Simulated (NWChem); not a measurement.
```
                SMILES   formula       geometry optimised at
-  -------------------  --------  --------------------------
A   [O]([GeH2][OH])C#N  CH3GeNO2               PBE0/def2-SVP
B      C=C1O[SiH2]C1=C   C4H6OSi               PBE0/def2-SVP
C  [Cl][Zr]([Cl])=[NH]   ZrNHCl2               PBE0/def2-SVP
D        [Cl][Be][CH3]   CH3BeCl  B3LYP/6-31G* (spherical d)
```

Problem. Rank by static isotropic polarisability, lowest first, as NWChem gives it at PBE/def2-SVPD; def2 core potentials past Kr. Flexible species stand in one conformer each, which need not be the lowest.

Solution. D (43.6 bohr³), A (54.8 bohr³), C (78.7 bohr³), B (81.5 bohr³)
